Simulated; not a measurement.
Reactions of `COBBr`.

Computed with an electronic-structure code on PBE0-D4/def2-TZVP structures; ΔE is electronic, products minus reactants. CCSD(T)/CBS adds triple-zeta CCSD(T) − MP2 to the extrapolated MP2 energy (def2 sets, frozen cores). This one scheme is used for every species, atoms too. DFT in def2-TZVPP. No spin–orbit coupling; open shells (•) take unrestricted orbitals. Spin–orbit coupling would lower the free atoms: a little for B, C, O; clearly for Br. For Br outer-core shells are correlated without core-valence functions, so the limit isn't a true one: a few kJ/mol of doubt a bond, and 10 to 20 or more in all where bonds break to atoms. Scalar relativity is left out up to krypton. Each species was taken in one conformer, which may not be the lowest. Close contacts that the SMILES don't draw, and that count in the energies: S···B 2.13 Å in `CB[SiH](O)S`.

```json
{"reaction": "`COBBr` → B• + Br• + C• + 4 H• + O•", "CCSD(T)/CBS(def2) (kJ/mol)": "3008"}
{"reaction": "`COBBr` + CH₃NH₂ → `CNBBr` + CH₃OH", "CCSD(T)/CBS(def2) (kJ/mol)": "-5"}
{"reaction": "`COBBr` + `C[CH](F)[ZnH]` → `CO[BH][ZnH]` + `CC(F)Br`", "CCSD(T)/CBS(def2) (kJ/mol)": "115"}
{"reaction": "`COBBr` + HBr → `BrBBr` + CH₃OH", "CCSD(T)/CBS(def2) (kJ/mol)": "?"}
{"reaction": "`COBBr` + H₂S → `COBS` + HBr", "CCSD(T)/CBS(def2) (kJ/mol)": "13"}
{"reaction": "`COBBr` + CH₃NH₂ → `NCBBr` + CH₃OH", "CCSD(T)/CBS(def2) (kJ/mol)": "?"}
{"reaction": "`COBBr` → `[BH]Br`• + `C[O]`•", "CCSD(T)/CBS(def2) (kJ/mol)": "606"}
{"reaction": "`COBBr` → `[BH]OC`• + Br•", "CCSD(T)/CBS(def2) (kJ/mol)": "?"}
{"reaction": "`COBBr` + `C=O` → `O=CBBr` + CH₃OH", "CCSD(T)/CBS(def2) (kJ/mol)": "154"}
{"reaction": "`COBBr` + `CB[SiH](O)S` → `COB(S)Br` + `CB[SiH2]O`", "CCSD(T)/CBS(def2) (kJ/mol)": "5"}
```

Problem. Fill in the missing values. (Best estimate.)

Solution. The calculation gave: `COBBr` + HBr → `BrBBr` + CH₃OH: +65.5 kJ/mol; `COBBr` + CH₃NH₂ → `NCBBr` + CH₃OH: +136.3 kJ/mol; `COBBr` → `[BH]OC`• + Br•: +472.6 kJ/mol.

Largest T1 diagnostic: 0.019, for `C[O]`•.

Wall times of runs on species here (2 to 12 atoms): PBE0-D4/def2-TZVPP single point (20 runs), 0.25 to 8.5 s each; PBE0-D4/def2-TZVP relaxation (20 runs), 0.6 s to 2.3 min each; CCSD(T)/def2-TZVPP single point (18 runs), 0.3 s to 6.2 min each; PBE0-D4/def2-TZVP vibrational analysis (17 runs), 2.9 s to 4.5 min each. They ran on 2 to 4 threads of various AMD EPYC and Arm Neoverse processors (where recorded). Some hosts were shared, and the program was a development build.
